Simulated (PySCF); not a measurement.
# How methods differ on the ionisation energy of Rn⁷²⁺

Rn⁷²⁺ [Ne] 3s2 3p2 [3p1/2^2, M_J = 0] → Rn⁷³⁺ [Ne] 3s2 3p1 [3p1/2^1, M_J = 1/2], as a difference of total energies. Computed with PySCF 2.14 in an uncontracted even-tempered set (17 s from 27 bohr⁻², ratio 2.4; 14 p from 35 bohr⁻², ratio 2.4; 4 d from 120 bohr⁻², ratio 2.6; 4 f from 170 bohr⁻², ratio 2.6), with the two-component X2C-1e Hamiltonian. Correlated levels: 1s2 frozen; the 44 highest virtual spinors dropped. "Screened" scales the spin-orbit matrix elements by Boettger's factors to mimic the two-electron term; Breit and QED terms are absent.

```tsv
method	ionisation energy (eV)
GHF (spin-free)	9094.1
GMP2 (spin-free)	9095.0
GHF (screened spin-orbit)	9619.9
GMP2 (screened spin-orbit)	9621.7
```

Breit and QED terms and the two-electron picture change are absent.

The spin-free rows relax to the high-spin LS determinant and lack the spin-orbit shift.

The labels give the starting determinants; with spin-orbit coupling the two ends relaxed to ⟨J²⟩ = 0.00, ⟨L²⟩ = 1.37, ⟨S²⟩ = 1.37 and ⟨J²⟩ = 0.75, ⟨L²⟩ = 2.05, ⟨S²⟩ = 0.80.

For comparison: 9610 ± 70 eV (theoretical estimate listed by NIST; NIST Atomic Spectra Database, ionization energies).
